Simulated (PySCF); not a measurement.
A single-point calculation

Eu(OCH3)3 (singlet in the valence; each metal's 4f electrons, 6 of them, lie in its core potential, out of spins and levels). PySCF 2.14.0, RKS TPSS, Eu lcecp-1-SVP with ECP52, O def2-SVP, C def2-SVP, H def2-SVP; non-relativistic Hamiltonian with scalar-relativistic core potentials where named; density fitting; no spin-orbit coupling. The geometry is an unrelaxed template.

```python
mol = gto.M(atom='''
Eu     0.00000     0.00000     0.00000
O      2.08740     0.00000     0.00000
C      3.49740     0.00000     0.00000
H      3.86070     0.51380    -0.89000
H      3.86070     0.51380     0.89000
H      3.86070    -1.02770     0.00000
O     -1.04370     1.80770     0.00000
C     -1.74870     3.02880     0.00000
H     -2.37530     3.08650    -0.89000
H     -2.37530     3.08650     0.89000
H     -1.04040     3.85730     0.00000
O     -1.04370    -1.80770     0.00000
C     -1.74870    -3.02880     0.00000
H     -1.48530    -3.60040    -0.89000
H     -1.48530    -3.60040     0.89000
H     -2.82030    -2.82960     0.00000''',
    basis={'Eu': 'lcecp-1-SVP', 'O': 'def2-SVP', 'C': 'def2-SVP', 'H': 'def2-SVP'},
    ecp={'Eu': 'lcecp-1-SVP'},
    charge=0, spin=0)
mf = dft.RKS(mol, xc='TPSS')
mf.grids.atom_grid = (50, 194)  # f atoms: unpruned, at least (60, 302)
mf = mf.density_fit()  # fitting sets: Eu AutoAux, O def2-universal-JKFIT, C def2-universal-JKFIT, H def2-universal-JKFIT
mf.conv_tol = 1e-08; mf.max_cycle = 55
mf.kernel(dm0)  # dm0: free metal ions and neutral atoms
```

Run from Python with OMP_NUM_THREADS=4; the lines above give its settings. Where DIIS fails, smearing, a level shift and second-order steps follow.
It took 7.9 s on 4 threads of Intel(R) Xeon(R) 6975P-C (Granite Rapids), on a shared host, peak memory 1.1 GiB.

Q: Where do the frontier levels lie, over both spins?

A: HOMO -5.38 eV, LUMO -1.77 eV. The 4f levels lie in the core potential and are missing.

Q: What does the SCF print?

A: 
```
init E= -384.298415799424
cycle= 1 E= -380.482491601747  delta_E= 3.82  |g|= 0.966  |ddm|= 3.83
cycle= 2 E= -379.632385356159  delta_E= 0.85  |g|= 2.24  |ddm|= 2.68
cycle= 3 E= -380.645265012527  delta_E= -1.01  |g|= 0.304  |ddm|= 1.95
cycle= 4 E= -380.665198524546  delta_E= -0.0199  |g|= 0.102  |ddm|= 0.373
...
cycle= 9 E= -380.668041673848  delta_E= -2.48e-08  |g|= 3.82e-05  |ddm|= 0.00028
cycle= 10 E= -380.668041674187  delta_E= -3.39e-10  |g|= 2.22e-06  |ddm|= 3.6e-05
Extra cycle  E= -380.668041674183  delta_E= 4.09e-12  |g|= 4.83e-06  |ddm|= 5.6e-06
converged SCF energy = -380.668041674183
```

Q: What are the Mulliken charges and spins?

A: 
```
atom  charge (e)  spin (e)
 Eu1       1.086     0.000
  O2      -0.586     0.000
  C3       0.214     0.000
  H4       0.003     0.000
  H5       0.003     0.000
  H6       0.003     0.000
  O7      -0.586     0.000
  C8       0.214     0.000
  H9       0.003     0.000
 H10       0.003     0.000
 H11       0.003     0.000
 O12      -0.586     0.000
 C13       0.215     0.000
 H14       0.003     0.000
 H15       0.003     0.000
 H16       0.003     0.000
```
The spin of the 4f electrons in the core isn't counted.

An lcecp potential fixes the number of 4f electrons, so in runs with it no electron can move into or out of that shell.
